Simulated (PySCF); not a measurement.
CH7AlO, neutral, multiplicity 1. Atoms are numbered in the order given.

```xyz
10

Al     1.2056     0.3333     0.4010
H      1.7537    -1.1655     0.4424
H      1.8491     1.3868    -0.6169
H      0.5945     0.9143     1.7644
C     -1.5997    -0.6807    -0.1063
O     -0.4875     0.0527    -0.6415
H     -2.1163    -0.0996     0.6731
H     -1.1842    -1.5948     0.3364
H     -2.2941    -0.9503    -0.9151
H     -0.7769     0.8387    -1.1278
```

Geometry: B3LYP-D3(BJ)/def2-SVP.

The numbers are results of PBE0/pcSseg-1 (PySCF), not measurements.

GIAO shieldings, no solvent; atoms alike by connectivity are averaged. δ = σ(ref) − σ: ¹H against TMS (σ = 31.56 ppm); ¹³C against TMS (σ = 186.3 ppm); ¹⁷O against H2O (σ = 334.2 ppm), references at their B3LYP-D3(BJ)/def2-TZVP geometries, non-relativistic.

Computed chemical shifts:
```csv
nucleus,atoms,count,δ (ppm)
¹H,"H2, H3, H4",3,4.49
¹H,"H7, H8, H9",3,4.08
¹H,H10,1,1.80
¹³C,C5,1,58.8
¹⁷O,O6,1,11.9
```
